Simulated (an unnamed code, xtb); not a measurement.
PBE against B3LYP (VWN5) for CH7ClSi2 (SMILES C[SiH2][SiH2]Cl), multiplicity 1. Each level is taken at its own relaxed geometries (xtb for GFN2-xTB; the unnamed code for the rest; where no basis is named, def2-TZVP; DFT functionals carry a dispersion term only where D3 is named).

The structure compared is the lowest at B3LYP (VWN5) among those that both levels reach and that pass the checks made (modes over 15 cm⁻¹, clear bonding, no singlet with degenerate open orbitals and, where defined, T1 under 0.022 for singlets or 0.03 for open shells and <S²> within 0.1 of the pure value). Its geometry at B3LYP (VWN5):

```xyz
11

C     -1.5577    -0.7342    -0.3405
Si    -0.4558     0.7634    -0.0508
Si     1.8105     0.1655     0.1553
Cl     2.0285    -1.2082     1.7108
H     -1.4669    -1.4474     0.4807
H     -2.6040    -0.4299    -0.4126
H     -1.2897    -1.2468    -1.2664
H     -0.5619     1.7198    -1.1856
H     -0.8587     1.4793     1.1868
H      2.6729     1.3287     0.4707
H      2.3340    -0.4851    -1.0701
```
Charge 0, spin multiplicity 1.

| quantity | GFN2-xTB | PBE | B3LYP (VWN5) | PBE − B3LYP (VWN5) |
|---|---|---|---|---|
| syn Cs saddle (C–Si–Si–Cl torsion) above the gauche C1 minimum (kcal/mol) | - | 0.9 | 0.9 | -0.1 |
| mean Cl–Si bond (Å) | 2.032 | 2.087 | 2.087 | 0.000 |
| mean C–H bond (Å) | 1.087 | 1.099 | 1.092 | +0.007 |
| mean C–Si bond (Å) | 1.901 | 1.886 | 1.882 | +0.004 |
| mean Si–H bond (Å) | 1.468 | 1.498 | 1.485 | +0.013 |
| mean Si–Si bond (Å) | 2.317 | 2.352 | 2.353 | -0.001 |
| highest mode (cm⁻¹) | 3036 | 3064 | 3109 | -44 |
| harmonic zero-point energy (kcal/mol) | 44.11 | 44.15 | 45.47 | -1.33 |

A dash: that level gave no like point that passes the checks.

Energy differences are electronic, without zero-point terms. The ab initio and DFT runs are restricted. Only some starts were tried; other isomers or loose complexes may lie lower. Modes are matched by rank, not by symmetry. 

B3LYP (VWN5) is itself an approximate functional, so these are differences between two approximations. Differences are taken before rounding.
Bonds are judged by distance (1.2 times the sum of covalent radii, 1.32 for bridging hydrogen, 1.5 where pieces are held stiffly; atoms across a flat four-ring of two O, N, S or halogen bridges, and doubly bridged s-block atoms, are not joined).
